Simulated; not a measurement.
Consider the substitution at a C–S bond: `C=CCSC(F)(F)F` + `N[SiH3]` → `C=CCN[SiH3]` + `FC(F)(F)S`.

Program: an electronic-structure code. Geometries: PBE0-D4/def2-TZVP. ΔE: electronic, gas phase. CBS: MP2 limit from def2 TZ/QZ plus the TZ coupled-cluster correction, frozen cores. This one scheme is used for every species. Functionals use def2-TZVPP. B3LYP here is the variant with VWN-RPA as its local correlation; programs differ in this. Each species was taken in one conformer, which may not be the lowest.

`C=CCSC(F)(F)F`:

```xyz
13

C    -0.412    1.340   -1.424
C    -0.858    0.988   -0.227
C     0.029    0.770    0.947
S    -0.104   -0.880    1.696
C     0.580   -1.888    0.368
F    -0.245   -2.044   -0.668
F     1.722   -1.392   -0.118
F     0.832   -3.099    0.866
H     0.648    1.477   -1.616
H    -1.088    1.498   -2.255
H    -1.921    0.837   -0.060
H    -0.255    1.421    1.780
H     1.074    0.971    0.711
```

`N[SiH3]`:

Z-matrix (Å, degrees):
```
Si
N 1 1.720
H 1 1.486 2 107.9
H 1 1.494 2 116.0 3 -120.3
H 1 1.486 2 107.9 3 119.4
H 2 1.007 1 119.6 3 -168.6
H 2 1.007 1 119.6 3 49.2
```

`C=CCN[SiH3]`:

Z-matrix (Å, degrees):
```
C
C 1 1.496
N 1 1.451 2 113.2
H 1 1.097 2 109.4 3 123.7
H 1 1.097 2 109.5 3 -120.3
C 2 1.325 1 124.2 3 -121.1
H 2 1.088 1 115.8 3 57.2
Si 3 1.717 1 123.8 2 -95.9
H 3 1.008 1 112.9 2 58.3
H 6 1.086 2 121.2 1 -1.1
H 6 1.084 2 121.9 1 179.2
H 8 1.495 3 115.4 1 65.3
H 8 1.485 3 107.4 1 -174.3
H 8 1.488 3 108.5 1 -54.2
```

`FC(F)(F)S`:

Cartesian coordinates in Å:
```
F 1.112 -0.896 -0.875
C 0.398 -0.029 -0.162
F 0.371 1.129 -0.822
F 1.039 0.194 0.985
S -1.247 -0.729 0.084
H -1.673 0.330 0.790
```

| level | ΔE (kJ/mol) | difference from CCSD(T)/CBS |
| --- | --- | --- |
| PBE-D4 | 36.1 | -1.5 |
| r2SCAN-D4 | 38.5 | 0.9 |
| PBE0-D4 | 35.0 | -2.6 |
| B3LYP-D4 | 34.1 | -3.5 |
| ωB97X-V | 34.5 | -3.1 |
| ωB97M-V | 36.3 | -1.3 |
| B2PLYP | 34.0 | -3.6 |
| PBE | 34.1 | -3.5 |
| r2SCAN | 37.9 | 0.3 |
| PBE0 | 33.2 | -4.4 |
| B3LYP | 31.1 | -6.5 |
| HF/def2-TZVPP | 25.5 | -12.1 |
| MP2/def2-TZVPP | 38.7 | 1.1 |
| SCS-MP2/def2-TZVPP | 34.9 | -2.7 |
| CCSD/def2-TZVPP | 31.3 | -6.3 |
| CCSD(T)/def2-TZVPP | 33.6 | -4.0 |
| HF/def2-QZVPP | 25.4 | -12.2 |
| MP2/def2-QZVPP | 40.9 | 3.3 |
| SCS-MP2/def2-QZVPP | 37.0 | -0.6 |
| HF/CBS(def2) | 25.4 | -12.2 |
| MP2/CBS(def2) | 42.7 | 5.1 |
| CCSD/CBS(def2) | 35.3 | -2.3 |
| CCSD(T)/CBS | 37.6 | 0 |

Largest T1 diagnostic among the species: 0.012.

In def2-TZVPP, CCSD(T) changes the Hartree–Fock value by +8.1 kJ/mol (the triples alone add +2.3 kJ/mol) and MP2 changes it by +13.2 kJ/mol.

CCSD(T)/CBS has its own doubt, a few kJ/mol and more with outer-core shells, so smaller differences from it don't rank the levels.

Wall times of runs on species here (6 to 14 atoms): PBE-D4/def2-TZVPP single point (4 runs), 0.65 to 3.4 s each on 2 to 4 threads, plus one NVIDIA H100 GPU for one of the runs; PBE0-D4/def2-TZVPP single point (4 runs), 0.6 to 4.7 s each on 2 to 4 threads, plus one NVIDIA H100 GPU for one of the runs; B97M-V/def2-TZVPP single point (3 runs), 2 to 13 s each on 2 to 4 threads; MP2/def2-QZVPP single point (3 runs), 6 to 49 s each on 2 to 4 threads, plus one NVIDIA H100 GPU for one of the runs; CCSD(T)/def2-TZVPP single point (4 runs), 3.6 s to 5.4 min each on 2 to 4 threads, plus one NVIDIA H100 GPU for one of the runs; PBE0-D4/def2-TZVP vibrational analysis (3 runs), 15 s to 4.2 min each on 2 to 4 threads. They ran on AMD EPYC 7R13 or Arm Neoverse V2 (where recorded). Some hosts and some GPUs were shared, and the program was a development build.
